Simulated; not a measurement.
Species: U55+. Configuration: [Kr] 4d1 (the NIST ground configuration).

All-electron calculation, Dirac Kohn-Sham, PBE, spin-unpolarised, spherical densities, finite nucleus; open shells fill j = l - 1/2 first; Fermi nuclear charge, rms radius 5.8571 fm. Program: a radial shooting solver on a logarithmic mesh with Libxc functionals.

Energy parts (eV):
| part | energy |
|---|---|
| total | -700299.57 |
| kinetic | 869940.92 |
| electron-nucleus | -1690264.52 |
| Hartree | 129690.95 |
| exchange-correlation | -9666.92 |

Orbitals (lengths in bohr, moments of r in powers of bohr; r(max) is where P^2 peaks):
[
 {"orbital": "1s1/2", "occ.": "2", "eigenvalue (eV)": "-118684.3", "r(max)": "0.008131", "small-component weight": "1.27e-01"},
 {"orbital": "2s1/2", "occ.": "2", "eigenvalue (eV)": "-24629.60", "r(max)": "0.04856", "small-component weight": "3.00e-02"},
 {"orbital": "2p1/2", "occ.": "2", "eigenvalue (eV)": "-23886.46", "r(max)": "0.03463", "small-component weight": "3.02e-02"},
 {"orbital": "2p3/2", "occ.": "4", "eigenvalue (eV)": "-20054.10", "r(max)": "0.04355", "small-component weight": "2.56e-02"},
 {"orbital": "3s1/2", "occ.": "2", "eigenvalue (eV)": "-8365.021", "r(max)": "0.1362", "small-component weight": "1.06e-02"},
 {"orbital": "3p1/2", "occ.": "2", "eigenvalue (eV)": "-8032.605", "r(max)": "0.1259", "small-component weight": "1.05e-02"},
 {"orbital": "3p3/2", "occ.": "4", "eigenvalue (eV)": "-7120.844", "r(max)": "0.1431", "small-component weight": "9.23e-03"},
 {"orbital": "3d3/2", "occ.": "4", "eigenvalue (eV)": "-6602.482", "r(max)": "0.1099", "small-component weight": "9.07e-03"},
 {"orbital": "3d5/2", "occ.": "6", "eigenvalue (eV)": "-6415.258", "r(max)": "0.1144", "small-component weight": "8.74e-03"},
 {"orbital": "4s1/2", "occ.": "2", "eigenvalue (eV)": "-3948.293", "r(max)": "0.2889", "small-component weight": "4.69e-03"},
 {"orbital": "4p1/2", "occ.": "2", "eigenvalue (eV)": "-3799.908", "r(max)": "0.2830", "small-component weight": "4.62e-03"},
 {"orbital": "4p3/2", "occ.": "4", "eigenvalue (eV)": "-3495.604", "r(max)": "0.3101", "small-component weight": "4.19e-03"},
 {"orbital": "4d3/2", "occ.": "1", "eigenvalue (eV)": "-3269.166", "r(max)": "0.2923", "small-component weight": "4.03e-03"},
 {"orbital": "4d5/2", "occ.": "0", "eigenvalue (eV)": "-3206.336", "r(max)": "0.2995", "small-component weight": "3.92e-03"},
 {"orbital": "4f5/2", "occ.": "0", "eigenvalue (eV)": "-2947.474", "r(max)": "0.2404", "small-component weight": "3.60e-03"},
 {"orbital": "4f7/2", "occ.": "0", "eigenvalue (eV)": "-2927.492", "r(max)": "0.2432", "small-component weight": "3.56e-03"},
 {"orbital": "5s1/2", "occ.": "0", "eigenvalue (eV)": "-2288.493", "r(max)": "0.5136", "small-component weight": "2.58e-03"},
 {"orbital": "5p1/2", "occ.": "0", "eigenvalue (eV)": "-2216.207", "r(max)": "0.5132", "small-component weight": "2.54e-03"},
 {"orbital": "5p3/2", "occ.": "0", "eigenvalue (eV)": "-2080.708", "r(max)": "0.5501", "small-component weight": "2.36e-03"}
]

The highest occupied level is 4d3/2 at -3269.2 eV. The density falls to 0.001 e/bohr^3 at r = 0.81 bohr.

Timing: the calculation behind this took 0.09 s (wall time) on one thread (processor not recorded).
